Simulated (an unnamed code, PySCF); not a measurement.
C$_{3}$H$_{10}$O$_{3}$Sn (SMILES C[CH2][Sn]([OH])([OH])[O]C), singlet, geometry from GFN2-xTB (such geometries of metal compounds can be far from the true shape) (all electrons, no relativity). Base run: CASSCF(6,6)/STO-3G (PySCF).

Here is a job for PySCF.
```python
from pyscf import gto, scf, mcscf
import numpy

mol = gto.Mole()
mol.atom = '''
    C     2.936144    0.668925   -0.561980
    C     1.656066    1.318463   -0.100063
    Sn   -0.002031   -0.138073    0.023762
    O    -0.500200   -0.720523   -1.800718
    O     0.471093   -1.810939    0.953256
    O    -1.724051    0.328881    0.979279
    C    -2.742782    1.139434    0.463976
    H     2.825738    0.249757   -1.557770
    H     3.725483    1.420292   -0.590446
    H     3.242048   -0.125563    0.112870
    H     1.748111    1.741498    0.898910
    H     1.316730    2.084036   -0.795094
    H    -0.641427   -1.665116   -1.871431
    H    -0.090318   -1.989636    1.708771
    H    -3.611576    0.980087    1.105561
    H    -2.473412    2.197714    0.493388
    H    -3.011122    0.870320   -0.558987
'''
mol.basis = 'sto-3g'
mol.charge = 0
mol.spin = 0
mol.verbose = 4
mol.build()

mf = scf.RHF(mol)
mf.kernel()
mc = mcscf.CASSCF(mf, 6, 6)
mc.fix_spin_(ss=0.0)
mc.kernel()
occ = numpy.linalg.eigvalsh(mc.fcisolver.make_rdm1(mc.ci, mc.ncas, mc.nelecas))[::-1]
ss = mc.fcisolver.spin_square(mc.ci, mc.ncas, mc.nelecas)[0]
print('natural occupations', occ.round(4), ' <S^2>', round(ss, 4))
```

Programs used: unnamed code, PySCF; a row that names a program was run with it.

Variants of this job, named by their change:

| change | ΔE vs base (kcal/mol) | natural occupations | <S^2> of the state | outcome |
|---|---|---|---|---|
| base | 0.000 | 1.97 1.97 1.96 0.04 0.03 0.02 | 0.00 | converged |
| orbitals = fixed (CASCI) | ? | 2.00 1.99 1.99 0.01 0.01 0.00 | 0.00 | converged |
| fix_spin_ = off | 0.000 | 1.97 1.97 1.96 0.04 0.03 0.02 | 0.00 | converged |
| active space = 4 electrons, 6 orbitals | - | - | - | not converged |
| active space = 4 electrons, 3 orbitals | 27.19 | 2.00 1.96 0.04 | 0.00 | converged |
| active space = 6 electrons, 5 orbitals | 16.73 | 2.00 1.97 1.96 0.04 0.03 | 0.00 | converged |
| state_average = 2 states | 16.82 | - | - | converged |
| orbitals = fixed (CASCI); correction = SC-NEVPT2 | ? | 2.00 1.99 1.99 0.01 0.01 0.00 | 0.00 | converged |
| conv_tol = 1e-5 | 0.000 | 1.97 1.97 1.96 0.04 0.03 0.02 | 0.00 | converged |
| correction = SC-NEVPT2 | ? | 1.97 1.97 1.96 0.04 0.03 0.02 | 0.00 | converged |
| code = unnamed | -0.336 | - | - | converged |

Problem. What belongs in the gaps?

Solution. 
- orbitals = fixed (CASCI), ΔE vs base (kcal/mol): 32.92
- orbitals = fixed (CASCI); correction = SC-NEVPT2, ΔE vs base (kcal/mol): -150.1
- correction = SC-NEVPT2, ΔE vs base (kcal/mol): -154.8

Active orbitals are taken around the Fermi level unless the row says otherwise; CASSCF can end in different local minima, and two programs can end on different orbitals. State-averaged rows give the lowest state.
